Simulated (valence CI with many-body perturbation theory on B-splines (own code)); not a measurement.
E1 transitions of Cn¹⁰⁵⁺

Calculated by valence CI with perturbative core correlation (CI+MBPT): five valence electrons over a frozen Dirac-Fock core [He], a basis of 11 s, 11 p, 10 d, 8 f, 5 g, 2 h functions for each j, with the one-electron correlation potential Σ1 (screened to all orders), the two-electron term Σ2, the three-electron term Σ3, Breit, model QED; selected single and double excitations, second order for the rest, scaled by the run's own slope (own B-spline code, finite nucleus).

The last digits are not significant, and no measured levels were compared; by estimate large intervals hold to a few tenths of a per cent, small ones and those within an open d or f shell to about a per cent. Among the levels kept, up to 5000 cm⁻¹ of a level comes from second order outside the variational space, and about a tenth of that is noise between levels of different J, which matters for small intervals. The start configuration was taken from a lighter ion of the sequence.

Lines 51 to 100 of 600 in falling wavelength, among levels below 37356 eV, chosen from the strongest by gf and those to the six lowest levels. Wavelengths and rates use the calculated energies. Electric multipoles are in the length gauge with retardation, E1 and E2 with the static RPA response of the core. Weak lines are less certain than strong ones. Lines between different terms over intervals too small for the method are left out, as are lines whose strength nearly cancels. The highest levels of a list are the least certain.

Levels are named by their leading jj configuration (3d3/2^4 stands for four electrons in 3d with j = 3/2), which in mixed levels can hold well under half, so a name can repeat and another be missing. Letters in brackets count levels of one name in rising energy.

| λ vac (Å) | Upper | Lower | A (s⁻¹) | S (a.u.) with core polarisation | S without |
| --- | --- | --- | --- | --- | --- |
| 23.30 | (2s 2p1/2^2 2p3/2 3d5/2) J=9/2 | (2s^2 2p1/2 2p3/2 3d5/2) J=9/2 | 2.14e+10 | 1.34e-03 | 1.34e-03 |
| 23.17 | (2s 2p1/2 2p3/2^3) J=5/2 | (2s^2 2p3/2^3) J=3/2 | 3.09e+10 | 1.14e-03 | 1.14e-03 |
| 23.14 | (2s 2p1/2^2 2p3/2 3d5/2) J=7/2 [a] | (2s^2 2p1/2 2p3/2 3d5/2) J=7/2 [b] | 2.04e+10 | 9.96e-04 | 9.97e-04 |
| 23.01 | (2s 2p1/2^2 2p3/2 3d5/2) J=7/2 [a] | (2s^2 2p1/2 2p3/2 3d5/2) J=5/2 [b] | 3.55e+10 | 1.71e-03 | 1.71e-03 |
| 22.98 | (2s 2p1/2^2 2p3/2 3d5/2) J=9/2 | (2s^2 2p1/2 2p3/2 3d5/2) J=7/2 [a] | 5.06e+10 | 3.03e-03 | 3.03e-03 |
| 22.87 | (2s 2p1/2^2 2p3/2 3s) J=5/2 | (2s^2 2p1/2 2p3/2 3s) J=5/2 | 2.48e+10 | 8.81e-04 | 8.82e-04 |
| 22.73 | (2s 2p1/2^2 2p3/2 3p3/2) J=5/2 [a] | (2s^2 2p1/2 2p3/2 3p3/2) J=5/2 [b] | 1.73e+10 | 6.01e-04 | 6.02e-04 |
| 22.73 | (2s 2p1/2^2 2p3/2 3p3/2) J=7/2 | (2s^2 2p1/2 2p3/2 3p3/2) J=7/2 | 2.12e+10 | 9.81e-04 | 9.82e-04 |
| 22.64 | (2s 2p1/2^2 2p3/2 3d3/2) J=5/2 [a] | (2s^2 2p1/2 2p3/2 3d3/2) J=3/2 [a] | 1.85e+10 | 6.36e-04 | 6.37e-04 |
| 22.62 | (2s 2p1/2^2 2p3/2 3p3/2) J=5/2 [a] | (2s^2 2p1/2 2p3/2 3p3/2) J=3/2 [b] | 1.96e+10 | 6.70e-04 | 6.71e-04 |
| 22.59 | (2s 2p1/2^2 2p3/2 3d3/2) J=7/2 | (2s^2 2p1/2 2p3/2 3d3/2) J=7/2 | 2.36e+10 | 1.08e-03 | 1.08e-03 |
| 22.54 | (2s 2p1/2^2 2p3/2 3p3/2) J=7/2 | (2s^2 2p1/2 2p3/2 3p3/2) J=5/2 [a] | 2.25e+10 | 1.02e-03 | 1.02e-03 |
| 22.50 | (2s 2p1/2^2 2p3/2 3s) J=5/2 | (2s^2 2p1/2 2p3/2 3s) J=3/2 [a] | 2.18e+10 | 7.34e-04 | 7.35e-04 |
| 22.42 | (2s 2p1/2^2 2p3/2 3d3/2) J=5/2 [a] | (2s^2 2p1/2 2p3/2 3d3/2) J=5/2 [a] | 2.59e+10 | 8.64e-04 | 8.65e-04 |
| 22.34 | (2s 2p1/2^2 2p3/2 3d5/2) J=5/2 [a] | (2s^2 2p1/2 2p3/2 3d5/2) J=3/2 [a] | 3.01e+10 | 9.95e-04 | 9.97e-04 |
| 22.31 | (2s 2p1/2^2 2p3/2 3d5/2) J=5/2 [a] | (2s^2 2p1/2 2p3/2 3d5/2) J=5/2 [a] | 2.73e+10 | 8.99e-04 | 9.00e-04 |
| 22.14 | (2s 2p1/2^2 2p3/2 3d5/2) J=1/2 | (2s^2 2p1/2 2p3/2 3d5/2) J=3/2 [b] | 5.83e+10 | 6.25e-04 | 6.25e-04 |
| 21.89 | (2s 2p1/2^2 2p3/2 3p1/2) J=5/2 | (2s^2 2p1/2 2p3/2 3p1/2) J=5/2 | 2.77e+10 | 8.59e-04 | 8.60e-04 |
| 21.80 | (2s 2p1/2^2 2p3/2 3p3/2) J=3/2 [a] | (2s^2 2p1/2 2p3/2 3p3/2) J=3/2 [a] | 2.94e+10 | 6.01e-04 | 6.02e-04 |
| 21.48 | (2s 2p1/2^2 2p3/2 3d5/2) J=3/2 [a] | (2s^2 2p1/2 2p3/2 3d5/2) J=5/2 [a] | 3.79e+10 | 7.42e-04 | 7.43e-04 |
| 21.42 | (2s 2p1/2^2 2p3/2 3p1/2) J=3/2 [a] | (2s^2 2p1/2 2p3/2 3p1/2) J=3/2 [a] | 3.42e+10 | 6.64e-04 | 6.65e-04 |
| 21.36 | (2s 2p1/2^2 2p3/2 3p1/2) J=3/2 [a] | (2s^2 2p1/2 2p3/2 3p1/2) J=1/2 | 3.52e+10 | 6.77e-04 | 6.78e-04 |
| 20.46 | (2s 2p1/2^2 2p3/2^2) J=5/2 | (2s^2 2p1/2 2p3/2^2) J=5/2 | 3.73e+10 | 9.46e-04 | 9.47e-04 |
| 20.09 | (2s 2p1/2^2 2p3/2^2) J=5/2 | (2s^2 2p1/2 2p3/2^2) J=3/2 | 4.62e+10 | 1.11e-03 | 1.11e-03 |
| 18.71 | (2p1/2 2p3/2^4) J=1/2 | (2s 2p3/2^4) J=1/2 | 1.09e+11 | 7.04e-04 | 7.05e-04 |
| 18.47 | (2s 2p1/2^2 2p3/2 3d5/2) J=1/2 | (2s 2p1/2^2 2p3/2 3p3/2) J=1/2 [b] | 9.15e+10 | 5.69e-04 | 5.69e-04 |
| 18.22 | (2s 2p1/2^2 2p3/2 3d5/2) J=3/2 [b] | (2s^2 2p1/2 2p3/2 3d5/2) J=1/2 | 8.97e+10 | 1.07e-03 | 1.07e-03 |
| 18.18 | (2s 2p1/2^2 2p3/2 3d5/2) J=7/2 [b] | (2s^2 2p1/2 2p3/2 3d5/2) J=5/2 [b] | 3.92e+10 | 9.30e-04 | 9.31e-04 |
| 18.07 | (2s 2p1/2^2 2p3/2 3d5/2) J=3/2 [b] | (2s^2 2p1/2 2p3/2 3d5/2) J=3/2 [b] | 5.57e+10 | 6.49e-04 | 6.50e-04 |
| 18.07 | (2p1/2^2 2p3/2^3) J=3/2 | (2s 2p1/2 2p3/2^3) J=1/2 | 4.69e+10 | 5.47e-04 | 5.47e-04 |
| 18.04 | (2s 2p1/2 2p3/2^3) J=3/2 [b] | (2s^2 2p3/2^3) J=3/2 | 4.72e+10 | 5.48e-04 | 5.48e-04 |
| 17.97 | (2p1/2^2 2p3/2^3) J=3/2 | (2s 2p1/2 2p3/2^3) J=3/2 [b] | 6.86e+10 | 7.86e-04 | 7.87e-04 |
| 17.87 | (2s 2p1/2^2 2p3/2^2) J=1/2 | (2s^2 2p1/2 2p3/2^2) J=1/2 | 1.22e+11 | 6.85e-04 | 6.86e-04 |
| 17.68 | (2s^2 2p1/2^2 5d3/2) J=3/2 | (2s^2 2p1/2^2 5p1/2) J=1/2 | 1.07e+13 | 1.16e-01 | 1.16e-01 |
| 17.63 | (2s 2p1/2^2 2p3/2 3d5/2) J=5/2 [b] | (2s^2 2p1/2 2p3/2 3d5/2) J=7/2 [b] | 7.74e+10 | 1.26e-03 | 1.26e-03 |
| 17.56 | (2s 2p1/2^2 2p3/2 3d5/2) J=5/2 [b] | (2s^2 2p1/2 2p3/2 3d5/2) J=5/2 [b] | 4.15e+10 | 6.65e-04 | 6.66e-04 |
| 17.55 | (2s 2p1/2^2 2p3/2 3p3/2) J=3/2 [b] | (2s^2 2p1/2 2p3/2 3p3/2) J=5/2 [b] | 6.37e+10 | 6.79e-04 | 6.80e-04 |
| 17.48 | (2s 2p1/2^2 2p3/2 3s) J=1/2 | (2s^2 2p1/2 2p3/2 3s) J=3/2 [b] | 8.75e+10 | 4.62e-04 | 4.62e-04 |
| 17.43 | (2s^2 2p1/2^2 5p3/2) J=3/2 | (2s^2 2p1/2^2 5s) J=1/2 | 1.16e+13 | 1.21e-01 | 1.21e-01 |
| 17.30 | (2s 2p1/2^2 2p3/2 3d3/2) J=5/2 [b] | (2s^2 2p1/2 2p3/2 3d3/2) J=7/2 | 9.07e+10 | 1.39e-03 | 1.39e-03 |
| 17.22 | (2s 2p1/2^2 2p3/2 3d5/2) J=7/2 [b] | (2s^2 2p1/2 2p3/2 3d5/2) J=9/2 | 9.00e+10 | 1.81e-03 | 1.82e-03 |
| 17.13 | (2s 2p1/2^2 2p3/2 3d3/2) J=3/2 [b] | (2s^2 2p1/2 2p3/2 3d3/2) J=5/2 [a] | 6.52e+10 | 6.48e-04 | 6.49e-04 |
| 17.08 | (2s 2p1/2^2 2p3/2 3d5/2) J=5/2 [b] | (2s^2 2p1/2 2p3/2 3d5/2) J=3/2 [a] | 8.65e+10 | 1.27e-03 | 1.28e-03 |
| 17.04 | (2s 2p1/2^2 2p3/2 3d5/2) J=7/2 [b] | (2s^2 2p1/2 2p3/2 3d5/2) J=7/2 [a] | 2.67e+10 | 5.22e-04 | 5.22e-04 |
| 17.00 | (2s 2p1/2^2 2p3/2 3p3/2) J=5/2 [b] | (2s^2 2p1/2 2p3/2 3p3/2) J=7/2 | 7.83e+10 | 1.14e-03 | 1.14e-03 |
| 16.83 | (2s 2p1/2^2 2p3/2 3p1/2) J=3/2 [b] | (2s^2 2p1/2 2p3/2 3p1/2) J=5/2 | 1.25e+11 | 1.17e-03 | 1.18e-03 |
| 16.45 | (2s 2p1/2^2 2p3/2 3s) J=3/2 [b] | (2s^2 2p1/2 2p3/2 3s) J=5/2 | 7.98e+10 | 7.01e-04 | 7.03e-04 |
| 16.00 | (2s^2 2p1/2 2p3/2 3d5/2) J=3/2 [b] | (2s^2 2p1/2 2p3/2 3p3/2) J=1/2 [b] | 7.92e+11 | 6.40e-03 | 6.40e-03 |
| 15.97 | (2s^2 2p1/2 2p3/2 3d5/2) J=5/2 [a] | (2s^2 2p1/2 2p3/2 3p3/2) J=5/2 [b] | 4.17e+11 | 5.03e-03 | 5.03e-03 |
| 15.95 | (2s^2 2p1/2 2p3/2 3d5/2) J=3/2 [a] | (2s^2 2p1/2 2p3/2 3p3/2) J=5/2 [b] | 7.56e+10 | 6.06e-04 | 6.06e-04 |

Time and hardware: the run behind this took 44 s on one thread of AMD EPYC 9R45 (Zen 5). The host was shared, so the time is rough.
